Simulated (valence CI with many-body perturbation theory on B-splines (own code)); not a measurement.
Th51+: fill in the table

Method: relativistic CI+MBPT: three valence electrons over a frozen Dirac-Fock core [Kr], a basis of 7 s, 7 p, 8 d, 6 f, 4 g, 1 h functions for each j, with the one-electron correlation potential Σ1 (screened to all orders), the two-electron term Σ2, the three-electron term Σ3, Breit, model QED; selected single and double excitations, second order for the rest, scaled by the run's own slope (own B-spline code, finite nucleus).

No measured spectrum was set against this ion. As an estimate, large intervals hold to a few tenths of a per cent, small ones and those within an open d or f shell to about a per cent. The list stops below the first excitations out of the core.

```tsv
Level	E (cm⁻¹)
(4d3/2^3) J=3/2	0
(4d3/2^2 4d5/2) J=5/2 [a]	387160
(4d3/2^2 4d5/2) J=3/2	?
(4d3/2^2 4d5/2) J=9/2	431320
(4d3/2^2 4d5/2) J=7/2	?
(4d3/2^2 4d5/2) J=1/2	433400
(4d3/2^2 4d5/2) J=5/2 [b]	531000
(4d3/2 4d5/2^2) J=7/2 [a]	811030
(4d3/2 4d5/2^2) J=9/2	833190
(4d3/2 4d5/2^2) J=3/2 [a]	850250
(4d3/2 4d5/2^2) J=1/2	863110
(4d3/2 4d5/2^2) J=5/2 [a]	?
(4d3/2 4d5/2^2) J=11/2	872830
(4d3/2 4d5/2^2) J=5/2 [b]	?
(4d3/2 4d5/2^2) J=7/2 [b]	?
(4d3/2 4d5/2^2) J=3/2 [b]	990790
(4d5/2^3) J=9/2	?
(4d5/2^3) J=3/2	1309600
(4d5/2^3) J=5/2	1351700
```

Levels are named by their leading jj configuration (3d3/2^4 stands for four electrons in 3d with j = 3/2), which in mixed levels can hold well under half, so a name can repeat and another be missing. Letters in brackets count levels of one name in rising energy.

**Question.** The levels stand in rising order. What does the calculation give for the missing energies?

**Answer.** (4d3/2^2 4d5/2) J=3/2 410170; (4d3/2^2 4d5/2) J=7/2 431960; (4d3/2 4d5/2^2) J=5/2 [a] 865120; (4d3/2 4d5/2^2) J=5/2 [b] 906580; (4d3/2 4d5/2^2) J=7/2 [b] 906970; (4d5/2^3) J=9/2 1256600.

The run behind this took 32 s (wall time) on one thread of Intel Xeon at 2.3 GHz. The host was shared with other jobs.
